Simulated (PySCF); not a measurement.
barium atom (Ba), singlet (core potentials on Ba).

PySCF was given this input:
```python
from pyscf import gto, scf, dft

mol = gto.M(
    atom='''
Ba    0.000000    0.000000    0.000000
''',
    basis='def2-svp',
    ecp={'Ba': 'def2-svp'},
    charge=0,
    spin=0,
    verbose=4,
)

mf = dft.RKS(mol)
mf.xc = 'revpbe'
mf.grids.atom_grid = (99, 590)
mf.grids.prune = None
mf.kernel()
```

Question: What does this run give for the number of basis functions, HOMO-LUMO gap?

Answer: 
```
Item                         Value
-------------------------  -------
number of basis functions       23
HOMO-LUMO gap              1.30 eV
```
